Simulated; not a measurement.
## Ligand exchange: C2H9ClSi2 + CdCl2 → CH6Cl2Si2 + Cd(CH3)Cl

Gas-phase species: C2H9ClSi2 `C[SiH2]C[SiH2]Cl`, singlet; CdCl2 `[Cl][Cd][Cl]`, singlet; CH6Cl2Si2 `Cl[SiH2]C[SiH2]Cl`, singlet; Cd(CH3)Cl, singlet. The partners trade CH3 for Cl: Si–CH3 and Cd–Cl bonds give way to Si–Cl and Cd–CH3.

Shapes, held fixed at every level: PBE0-D4/def2-TZVP. Flexible molecules stand in one conformer, not always the lowest. Programs: an electronic-structure code. Electronic energies: no zero-point or thermal term.

**Question.** Estimate ΔE of this reaction.

**Answer.** The highest level, CCSD(T)/def2-TZVPP, gives ΔE = +18.6 kJ/mol; the levels span +7.5 to +51.6. The column of differences is taken from that level and isn't an error. No measured value is set beside it here. For atoms past krypton def2 sets carry core potentials with scalar relativity. Outer-core shells of Cd are correlated, in sets that cover them unevenly.

```csv
level,kind,ΔE (kJ/mol),less CCSD(T)/def2-TZVPP
HF/def2-TZVPP,Hartree–Fock,+51.6,+33.0
PBE-D4/def2-TZVPP,GGA,+16.6,-2.0
B3LYP-D4/def2-TZVPP,global hybrid,+22.3,+3.7
PBE0-D4/def2-TZVPP,global hybrid,+24.4,+5.8
MP2/def2-TZVPP,perturbation theory,+7.5,-11.1
CCSD/def2-TZVPP,coupled cluster or CI,+23.0,+4.4
CCSD(T)/def2-TZVPP,coupled cluster or CI,+18.6,0.0
```

Cost: 19 timed runs behind this (inputs of 3 to 14 atoms) took 0.9 to 90 s of wall time each (median 6 s), on 2 threads of AMD EPYC 7R13 (where recorded), plus one NVIDIA H100 GPU for 6 of the runs. Some hosts and some GPUs were shared, and the program was a development build.
